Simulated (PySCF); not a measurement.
# How methods differ on the ionisation energy of Th⁶⁸⁺

Th⁶⁸⁺ [Ar] 3d4 (5D) → Th⁶⁹⁺ [Ar] 3d3 (4F), as a difference of total energies. Calculation: PySCF 2.14, in an even-tempered Gaussian basis (17 s from 21 bohr⁻², ratio 2.5; 13 p from 28 bohr⁻², ratio 2.5; 7 d from 28 bohr⁻², ratio 2.5; 4 f from 100 bohr⁻², ratio 2.7; 3 g from 150 bohr⁻², ratio 2.7); the spin-free X2C one-electron Hamiltonian (Gaussian nucleus). Correlated levels: outer shells: [Ne] frozen; virtual orbitals above 40 to 60 times the deepest correlated orbital energy dropped. The calculations carry no spin-orbit coupling.

```csv
method,ionisation energy (eV)
UHF,8088.6
LDA,8085.9
PBE,8084.9
PBE0,8086.3
r2SCAN,8085.0
TPSSh,8083.7
TPSS,8082.9
MP2 (outer shells),8089.0
SCS-MP2 (outer shells),8088.5
```

Spin-orbit coupling is strong in these open shells (close to jj coupling). The scalar numbers leave it out and a first-order estimate fails, so it can dominate the gap to the real levels.

Breit and QED terms and the two-electron picture change are absent.

For comparison: 8180 ± 50 eV (theoretical estimate listed by NIST; NIST Atomic Spectra Database, ionization energies).
